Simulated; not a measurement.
PBE against PBE0 for WN. Each level is taken at its own relaxed geometries (where no basis is named, def2-TZVP with def2 ECPs; DFT functionals carry a dispersion term only where D3 is named).

The structure compared is the lowest at PBE0 among those that both levels reach and that pass the checks made (modes over 15 cm⁻¹, clear bonding, no singlet with degenerate open orbitals and, where defined, T1 under 0.022 for singlets or 0.03 for open shells and <S²> within 0.1 of the pure value). Its geometry at PBE0:

```xyz
2

W     -0.0173    -0.0090    -0.8275
N      0.0173     0.0090     0.8275
```
Charge 0, spin multiplicity 4.

```csv
quantity,PBE,B3LYP (VWN5),PBE0,PBE − PBE0
sextet above quartet (kcal/mol),75.1,70.9,68.9,+6.2
mean N–W bond of the quartet (Å),1.674,1.666,1.655,+0.018
highest mode of the quartet (cm⁻¹),1080,1098,1113,-33
```

Energy differences are electronic, without zero-point terms. Open shells are unrestricted. Multiplicity 2 is left out (<S²> = 1.499 at PBE0). The multiplicity alone is fixed; the levels may sit in different spatial states. CCSD(T) was run as well and its T1 diagnostic is 0.065 or more at all its ends: a warning sign that the checks above can't see in DFT.

PBE0 is itself an approximate functional, so these are differences between two approximations. Differences are taken before rounding.
Like structures have the same bonds, angles within 12° and torsions within 30°; open shells and d-metal species must also agree within 0.045 Å and 12 % in the top mode, and such a diatomic may not be both longer by over 0.015 Å and stiffer by over 3 % at one level, to screen out the grossest mismatches of electronic state.
Spin–orbit coupling is left out, which matters for heavy atoms.
Bonds are judged by distance (1.2 times the sum of covalent radii, 1.32 for bridging hydrogen, 1.5 where pieces are held stiffly; atoms across a flat four-ring of two O, N, S or halogen bridges, and doubly bridged s-block atoms, are not joined).
